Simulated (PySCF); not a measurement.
PySCF (NMR shieldings with GIAOs, density fitting), isolated neutral molecules in closed-shell states, PBE0-D3(BJ)/def2-SVP geometries kept fixed through all settings. Basis functions per molecule: 63–75 in pcSseg-0, 265–305 in IGLO-III.

Mean 13C shielding (ppm):

```json
{"molecule": "C=C(F)CC(=C)F", "PBE0/pcSseg-0": "69.6", "PBE0/IGLO-III": "66.0"}
{"molecule": "FC(F)[C@H]1C=CC1", "PBE0/pcSseg-0": "88.4", "PBE0/IGLO-III": "?"}
{"molecule": "C=C[C@@H]1CC1(F)F", "PBE0/pcSseg-0": "103.1", "PBE0/IGLO-III": "95.5"}
{"molecule": "CC[C@H](C)F", "PBE0/pcSseg-0": "151.8", "PBE0/IGLO-III": "142.7"}
{"molecule": "FC[C@@]12C[C@@H]1[C@@H]2F", "PBE0/pcSseg-0": "144.2", "PBE0/IGLO-III": "133.6"}
{"molecule": "BP[SiH2]OC", "PBE0/pcSseg-0": "133.9", "PBE0/IGLO-III": "128.0"}
{"molecule": "CC(F)(F)C1=CC1", "PBE0/pcSseg-0": "108.7", "PBE0/IGLO-III": "102.8"}
```

Q: What should PBE0/IGLO-III give for `FC(F)[C@H]1C=CC1`?

A: The basis change moves the other 6 molecules by -7.1 ppm on average (standard deviation 2.5), which puts `FC(F)[C@H]1C=CC1` at 88.4 − 7.1 = 81.3 ppm. A straight line through the pairs, y = 0.934x + 0.73, gives 83.3 ppm. The run gave 82.1 ppm: the mean change misses by 0.8, the line by 1.2 ppm.

Q: Which of the two rules would one have trusted beforehand?

A: Leaving out each listed molecule in turn and predicting it from the rest, the mean change misses by 2.38 ppm on average and the line by 1.54; so the fitted line, and for `FC(F)[C@H]1C=CC1` it wasn't the closer one.

Q: How even is the effect, and which conclusions about the order would change?

A: Among the 6 molecules with both values given it runs from -10.6 ppm for `FC[C@@]12C[C@@H]1[C@@H]2F` to -3.6 ppm for `C=C(F)CC(=C)F`; `FC(F)[C@H]1C=CC1` moves by -6.3 ppm, inside this range. The change is of one sign for all of them. No pair among the 6 changes order.

The figures describe these molecules alone; neither level is taken as the truth.

Wall time of the runs with 13 to 14 atoms in the input: PBE0/pcSseg-0 NMR shielding (7 runs), 4.5 to 11 s each; PBE0/IGLO-III NMR shielding (7 runs), 30 to 80 s each. They ran on one thread of various Arm Neoverse processors (where recorded). Each time covers all that its run computed. Some hosts were shared, so the times are rough.
